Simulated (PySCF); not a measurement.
# A survey of ²⁹Si NMR shifts

[PySCF 2.14: PBE0/pcSseg-1 with gauge-including orbitals; coordinates at the GFN2-xTB level; no solvent model; one computed conformer; rapidly exchanging positions averaged; no relativistic terms]

Shieldings were converted by a linear fit to measured shifts: ²⁹Si: δ = 279.94 − 0.822σ (rms 8.9 ppm, 72 shifts, 25.8 ppm with the 6 outliers that the fit left out vs TMS, solution or neat liquid). Occasional misses reach two or three times the rms, and more in compound classes unlike the fitted ones.

Problem. Give the ²⁹Si shifts of `C[C@@H]1C=C(F)[Si@@H](P)C1`, `C=CC[SiH2]S[SiH2]P`.

Solution. 
```tsv
compound	environment	δ (ppm)
C[C@@H]1C=C(F)[Si@@H](P)C1	silicon bonded to 2 C, P, H, in a 5-membered ring	-27.7
[CH2:1]=[CH:2][CH2:3][SiH2:4][S:5][SiH2:6][PH2:7]	Si4: silicon bonded to C, S, 2 H	-34.3
[CH2:1]=[CH:2][CH2:3][SiH2:4][S:5][SiH2:6][PH2:7]	Si6: silicon bonded to P, S, 2 H	-34.5
```

Problem. Match the shifts -31.7, -40.8, -60.3, -73.5 ppm to `CO[SiH2]c1ccccc1`, `CC#C[C@@H]1C[C@]1([SiH3])C=O`, `C#C[C@](C=C)(C=O)C[SiH3]`, `C=C([SiH2]C)c1ccoc1`.

Solution. -31.7: CO[SiH2]c1ccccc1 (silicon bonded to C, O, 2 H); -40.8: C=C([SiH2]C)c1ccoc1 (silicon bonded to 2 C, 2 H); -60.3: CC#C[C@@H]1C[C@]1([SiH3])C=O (silicon bonded to C, 3 H); -73.5: C#C[C@](C=C)(C=O)C[SiH3] (silicon bonded to C, 3 H).

Time and hardware: 6 timed runs behind this (PBE0/pcSseg-1 NMR shielding; inputs of 18 to 19 atoms) needed 34 to 91 s of wall time each (median 74 s), on one thread of various Arm Neoverse and Intel Xeon processors. The hosts were shared with other jobs.
